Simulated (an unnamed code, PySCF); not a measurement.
CH9BO3Si2 (SMILES COB(O[SiH3])O[SiH3]), singlet, at a GFN2-xTB geometry. Base run: CASSCF(4,4)/STO-3G run with PySCF.

The PySCF input:
```python
from pyscf import gto, scf, mcscf
import numpy

mol = gto.Mole()
mol.atom = '''
    B     0.102021   -0.049752    0.083814
    O     1.133555    0.794287    0.377203
    C     1.267493    2.081298   -0.179921
    H     0.314897    2.617523   -0.177714
    H     1.994999    2.618917    0.428943
    H     1.630470    2.015418   -1.209262
    O     0.096962   -1.250017    0.681374
    Si    0.948135   -2.141783    1.729926
    H     2.314130   -2.337695    1.240226
    H     0.171921   -3.380028    1.731630
    H     0.967183   -1.487995    3.040127
    O    -0.891844    0.260920   -0.755228
    Si   -1.807866    1.093590   -1.777164
    H    -0.957988    1.864582   -2.692467
    H    -2.636589    1.997361   -0.975802
    H    -2.587229    0.086060   -2.490683
'''
mol.basis = 'sto-3g'
mol.charge = 0
mol.spin = 0
mol.verbose = 4
mol.build()

mf = scf.RHF(mol)
mf.kernel()
mc = mcscf.CASSCF(mf, 4, 4)
mc.fix_spin_(ss=0.0)
mc.kernel()
occ = numpy.linalg.eigvalsh(mc.fcisolver.make_rdm1(mc.ci, mc.ncas, mc.nelecas))[::-1]
ss = mc.fcisolver.spin_square(mc.ci, mc.ncas, mc.nelecas)[0]
print('natural occupations', occ.round(4), ' <S^2>', round(ss, 4))
```

Programs used: unnamed code, PySCF; a row that names a program was run with it.

Variants of this job, named by their change:

```tsv
change	ΔE vs base (mEh)	natural occupations	<S^2> of the state
base	0.000	1.99 1.99 0.01 0.01	0.00
conv_tol = 1e-5	0.000	1.99 1.99 0.01 0.01	0.00
active space = 8 electrons, 9 orbitals	-30.222	1.99 1.99 1.98 1.98 0.02 0.02 0.01 0.01 0.00	0.00
fix_spin_ = off	0.000	1.99 1.99 0.01 0.01	0.00
orbitals = fixed (CASCI); correction = SC-NEVPT2	-260.9	2.00 2.00 0.00 0.00	0.00
state_average = 2 states	26.846	-	-
solver = newton	0.000	1.99 1.99 0.01 0.01	0.00
correction = SC-NEVPT2	-258.4	1.99 1.99 0.01 0.01	0.00
active space = 6 electrons, 4 orbitals	15.876	2.00 2.00 1.99 0.01	0.00
orbitals = fixed (CASCI)	23.768	2.00 2.00 0.00 0.00	0.00
code = unnamed	-9.365	-	-
```

Active orbitals are taken around the Fermi level unless the row says otherwise; CASSCF can end in different local minima, and two programs can end on different orbitals. State-averaged rows give the lowest state.
